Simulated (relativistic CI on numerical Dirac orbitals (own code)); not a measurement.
Level scheme of Cm¹¹⁺

Computed by Dirac-Coulomb-Breit CI, separate exchange-only KLI orbitals for each configuration, a model potential for QED, unscaled Slater integrals (own radial code, finite nucleus).

CI space (outside the closed core [Xe] 4f14 5d10): 5f³6s²6p², 5f⁵6s², 5f⁴6s²6p, 5f²6s²6p³, 5f³6s6p³, 5f³6s²6p6d, 5f²6s6p⁴, 5f6s²6p³6d, 5f6s²6p³7s, 5f⁴6s²7s, 5f⁴6s²7p, 5f³6s²7s², 5f6s²6p⁴, 6s²6p⁵, 5f6s6p⁵, 5f³6p⁴, 5f²6p⁵, 5f6s²6p³7p, 6s²6p⁴7p, 5f6s6p⁴7p, 5f6s²6p³6f, 6s²6p⁴6f, 5f6s6p⁴6f, 5f6s²6p²7s², 6s²6p³7s², 5f6s6p³7s², 5f6s²6p6d7s², 5f²6s²6p7s², 5f²6s²6d7s². Double excitations out of closed p, d and f shells are left out; levels of such configurations are missing from the list, as are those of other unlisted configurations, and high levels can miss mixing partners.

```
No.    Configuration  Term     J  E (cm⁻¹)   %  Lifetime (s)
  1  5f³(4I°)6p²(1S)   ⁴I°   9/2       0.0  38              
  2  5f³(4I°)6p²(1S)   ⁴I°  11/2   13842.2  30      9.39e-03
  3  5f³(4F°)6p²(1S)   ⁴F°   3/2   15263.1  35              
  4  5f³(4G°)6p²(1S)   ⁴G°   5/2   22130.2  22      2.82e-01
  5  5f³(2H°)6p²(3P)   ⁴I°   9/2   22367.9  15      1.38e-02
  6  5f³(4I°)6p²(1S)   ⁴I°  13/2   24698.1  25      1.81e-02
  7  5f²(3H)6p³(2P°)   ⁴H°   7/2   26541.2  19              
  8  5f³(4S°)6p²(3P)   ⁶P°   3/2   27504.7  17      4.04e-02
  9  5f³(4G°)6p²(1S)   ⁴G°   5/2   28051.0  22      2.91e-02
 10  5f²(3H)6p³(2P°)   ⁴H°   7/2   29319.2  13              
 11  5f²(3H)6p³(2P°)   ⁴H°   9/2   30437.6  20              
 12  5f³(4I°)6p²(1S)   ⁴I°  15/2   32915.3  30      7.08e-02
 13  5f²(3H)6p³(2P°)   ⁴I°  11/2   33179.1  15              
 14  5f³(4G°)6p²(1S)   ⁴G°   7/2   33748.4  25      1.71e-02
 15  5f²(3F)6p³(2P°)   ⁴D°   1/2   34102.7  25              
 16  5f²(3F)6p³(2P°)   ⁴F°   3/2   35743.1  23              
 17  5f²(3H)6p³(2P°)   ⁴G°   5/2   36824.9  38      1.01e-01
 18  5f³(4D°)6p²(1S)   ⁴D°   5/2   40241.7  12      1.08e-02
 19  5f³(4F°)6p²(1S)   ⁴F°   9/2   40327.2  18      1.27e-02
 20  5f³(2K°)6p²(1S)   ²K°  13/2   41107.2  28      5.18e-03
 21        5f³6s²6p²   ⁴F°   3/2   41809.3  12      1.06e-02
 22  5f³(4F°)6p²(1S)   ⁴F°   7/2   42253.1  11      1.26e-02
 23  5f³(4G°)6p²(1S)   ⁴G°   9/2   42534.8  13      1.02e-02
 24        5f³6s²6p²   ⁴G°  11/2   43385.0  14              
 25  5f²(3F)6p³(2P°)   ⁴D°   1/2   44465.3  28              
 26  5f²(1D)6p³(2P°)   ²F°   7/2   45513.9  13      1.35e-02
 27  5f²(3F)6p³(2P°)   ⁴F°   5/2   45662.4  19              
 28  5f²(3H)6p³(4S°)   ²H°  11/2   46414.2  20              
 29  5f³(2D°)6p²(1S)   ²D°   3/2   46918.9  17      1.40e-02
 30  5f²(3H)6p³(2P°)   ²H°   9/2   47372.8  12      8.79e-03
```

Energies count from the lowest computed level; ° marks odd parity; lifetimes are radiative, by E1, M1, E2, M2, E3 decay to levels of this space only; some are left blank where a channel outside the calculation adds to the decay or the decay crosses a small, uncertain gap. Percentages are summed over parent terms; the parents shown are those of the largest component, closed shells are left out there.

The mean weight of the leading LS term, summed over parents, in these 30 levels is 21 %, and that of the leading jj configuration (from the same eigenvectors) 56 %, so jj coupling describes them better and the LS labels are nominal.

At this charge transitions that keep the count of f electrons are usually good to a few per cent. Terms inside the open d or f shell come out 10 to 20 % too wide with unscaled integrals. Levels and lines within the n = 5 or 6 shells can be off by up to 10 % or somewhat more, and those that change n by about 2 %, since core polarisation is missing. Levels that differ in their count of f electrons can be misplaced by several ten thousand cm⁻¹, since the correlation energy of f electrons is missing or only estimated; rates across such gaps can be off by orders of magnitude.

LS names give the leading component of a level, which can be under half, so a name can repeat, a term be missing and a line seem to break the LS rules.

Timing: the run behind this needed 8.3 s of wall time on one thread of AMD EPYC 9R45 (Zen 5). The host was shared with other jobs.
